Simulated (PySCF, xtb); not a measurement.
Ga2(mu-H)2(H)4 (Ga₂H₆), SMILES [GaH3].[GaH3] (of the two monomers; the molecule is their bridged dimer), neutral, multiplicity 1.

Harmonic wavenumbers (cm⁻¹) from GFN2-xTB run with xtb 6.7.1 at its own minimum, in rising order: 130, 247, 268, 304, 352, 379, 515, 622, 654, 671, 687, 698, 1286, 1304, 1614, 1625, 1655, 1682.

Question: What does r2SCAN-D4/def2-TZVP in PySCF give at its own minimum? (An estimate is asked for; the answer gives what the named calculation found.)

Answer: 209, 233, 424, 463, 480, 650, 674, 732, 760, 761, 1293, 1350, 1352, 1535, 2020, 2025, 2036, 2043. Paired by order, the mean absolute difference is 243 cm⁻¹ and the zero-point energies are 21.0 and 27.2 kcal/mol.
